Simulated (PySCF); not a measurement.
Someone meant to run DF-MP2/cc-pVDZ (PySCF) on H₃OSi (SMILES [OH+]=[SiH2]), charge +1, singlet, at a GFN2-xTB geometry.

Here is a job for PySCF.
```python
from pyscf import gto, scf, mp

mol = gto.Mole()
mol.atom = '''
    O     0.97264939   -0.27713669   -0.01643512
    Si   -0.52883907    0.12937371    0.00770076
    H     1.90827304   -0.05090401   -0.00367736
    H    -0.93990819    1.51859726    0.08838634
    H    -1.34581301   -1.06183170   -0.06103870
'''
mol.basis = 'cc-pvdz'
mol.charge = 1
mol.verbose = 4
mol.build()

mf = scf.RHF(mol)
mf = mf.density_fit(auxbasis='def2-universal-jkfit')
mf.kernel()

pt = mp.MP2(mf)
pt.kernel()
pt.frozen = 6
print('E(MP2) = %.10f' % pt.e_tot)
```

What the program printed (banner, timings and long lists left out):

```
PySCF version 2.14.0

[INPUT] verbose = 4
[INPUT] num. atoms = 5
[INPUT] num. electrons = 24
[INPUT] charge = 1
[INPUT] spin (= nelec alpha-beta = 2S) = 0
[INPUT] symmetry False subgroup None
[INPUT] Mole.unit = angstrom
[INPUT] Symbol           X                Y                Z      unit          X                Y                Z       unit  Magmom
[INPUT]  1 O      0.972649390000  -0.277136690000  -0.016435120000 AA    1.838040962325  -0.523712443168  -0.031057875624 Bohr   0.0
[INPUT]  2 Si    -0.528839070000   0.129373710000   0.007700760000 AA   -0.999361006270   0.244480879619   0.014552327351 Bohr   0.0
[INPUT]  3 H      1.908273040000  -0.050904010000  -0.003677360000 AA    3.606113416491  -0.096194637542  -0.006949203261 Bohr   0.0
[INPUT]  4 H     -0.939908190000   1.518597260000   0.088386340000 AA   -1.776169061336   2.869732914915   0.167025975753 Bohr   0.0
[INPUT]  5 H     -1.345813010000  -1.061831700000  -0.061038700000 AA   -2.543218003777  -2.006571103381  -0.115346425999 Bohr   0.0

nuclear repulsion = 59.6163333003922
number of shells = 19
number of NR pGTOs = 88
number of NR cGTOs = 47
basis = cc-pvdz
ecp = {}

******** <class 'pyscf.df.df_jk.DFRHF'> ********
method = DFRHF
initial guess = minao
damping factor = 0
level_shift factor = 0
DIIS = <class 'pyscf.scf.diis.CDIIS'>
diis_start_cycle = 1
diis_space = 8
diis_damp = 0
SCF conv_tol = 1e-09
SCF conv_tol_grad = None
SCF max_cycles = 50
direct_scf = False
Set gradient conv threshold to 3.16228e-05
Initial guess from minao.
******** <class 'pyscf.df.df.DF'> ********
auxbasis = def2-universal-jkfit
init E= -365.544529075523
  HOMO = -0.398393936987749  LUMO = -0.0392090757631145  gap/eV = 9.77392
cycle= 1 E= -365.211104182569  delta_E= 0.333  |g|= 0.465  |ddm|= 1.67
  HOMO = -0.716955708046152  LUMO = -0.227890012758755  gap/eV = 13.30816
cycle= 2 E= -365.261700958097  delta_E= -0.0506  |g|= 0.248  |ddm|= 0.525
  HOMO = -0.751364718956939  LUMO = -0.205400452275533  gap/eV = 14.85644
cycle= 3 E= -365.273481508786  delta_E= -0.0118  |g|= 0.0524  |ddm|= 0.171
  HOMO = -0.738068782206915  LUMO = -0.190569580396746  gap/eV = 14.89821
cycle= 4 E= -365.274152406061  delta_E= -0.000671  |g|= 0.00596  |ddm|= 0.0412
  HOMO = -0.738897559120506  LUMO = -0.191528454466924  gap/eV = 14.89467
cycle= 5 E= -365.274168302161  delta_E= -1.59e-05  |g|= 0.00101  |ddm|= 0.00801
  HOMO = -0.739001766527704  LUMO = -0.191552404138772  gap/eV = 14.89686
cycle= 6 E= -365.274168833929  delta_E= -5.32e-07  |g|= 0.000209  |ddm|= 0.00143
  HOMO = -0.739044310221525  LUMO = -0.191559561240487  gap/eV = 14.89782
cycle= 7 E= -365.274168857264  delta_E= -2.33e-08  |g|= 5.54e-05  |ddm|= 0.000297
  HOMO = -0.739047019241752  LUMO = -0.191552030872011  gap/eV = 14.89810
cycle= 8 E= -365.274168859518  delta_E= -2.25e-09  |g|= 1.35e-05  |ddm|= 9.81e-05
  HOMO = -0.739048922324835  LUMO = -0.191552549569772  gap/eV = 14.89814
cycle= 9 E= -365.274168859701  delta_E= -1.83e-10  |g|= 3.03e-06  |ddm|= 3.3e-05
  HOMO = -0.739049056486988  LUMO = -0.191552274679549  gap/eV = 14.89815
Extra cycle  E= -365.274168859707  delta_E= -5.68e-12  |g|= 1.44e-06  |ddm|= 4.53e-06
converged SCF energy = -365.274168859707

******** <class 'pyscf.mp.dfmp2.DFRMP2'> ********
nocc = 12, nmo = 47
E(DFRMP2) = -365.553498571348  E_corr = -0.279329711641503
E(SCS-DFRMP2) = -365.553303802491  E_corr = -0.279134942784275
E_corr(same-spin) = -0.0646854359833028
E_corr(oppo-spin) = -0.2146442756582
E(MP2) = -365.5534985713
```

Question: Diagnose this run.

Answer: frozen was set behind kernel(). The run ends without an error, but with the wrong result: -365.55350 Eh against -365.54378 Eh for the correct input (-6.10 kcal/mol). Signs: MP2 correlation energy -0.2793 Eh in place of -0.2696 Eh. Mend: set it ahead of kernel().
```diff
-pt = mp.MP2(mf)
+pt = mp.MP2(mf, frozen=6)
 pt.kernel()
-pt.frozen = 6
 print('E(MP2) = %.10f' % pt.e_tot)
```
